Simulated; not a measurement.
All-electron atom: Md LXXXVI in [Ne] 3s2 3p4. Method: Dirac Kohn-Sham, exchange-only PBE, spin-unpolarised, spherical densities, finite nucleus; open shells fill j = l - 1/2 first; Fermi nuclear charge, rms radius 5.89 fm (estimated from 0.836 A^(1/3) + 0.57 fm); computed with a radial shooting solver on a logarithmic mesh with Libxc functionals.

Normalised radial functions P(r) = r R(r) (large component), r in bohr:

r           1s1/2   2p3/2
0.0008493  3.2398  0.0223
0.001054   3.6804  0.0331
0.001298   4.1403  0.0481
0.001611   4.6494  0.0707
0.001999   5.1806  0.1036
0.002481   5.7176  0.1512
0.003055   6.2179  0.2163
0.003791   6.6883  0.3117
0.004705   7.0672  0.4451
0.005839   7.3045  0.6288
0.007247   7.3462  0.8766
0.008923   7.1545  1.1884
0.01107    6.6811  1.5978
0.01374    5.9251  2.0951
0.01706    4.9289  2.6636
0.021      3.8311  3.2375
0.02607    2.6793  3.7865
0.03235    1.6605  4.1799
0.04015    0.8860  4.2968
0.04943    0.4062  4.0614
0.06135    0.1444  3.4453
0.07614    0.0387  2.5589
0.0945     0.0073  1.6128
0.1164     0.0010  0.8540
0.1444     0.0001  0.3450
0.1792     0.0000  0.1023
0.2224     0.0000  0.0207
0.2739     0.0000  0.0028
0.3399     0.0000  0.0002
0.4218     0.0000  0.0000

1s1/2: eigenvalue -154149 eV, 0 radial nodes, <r> = 0.0118 bohr, 90 % of the charge inside 0.0221 bohr. 2p3/2: eigenvalue -29285 eV, 0 radial nodes, <r> = 0.0497 bohr, 90 % of the charge inside 0.0806 bohr.

The run behind this took 0.07 s on one thread (processor not recorded).
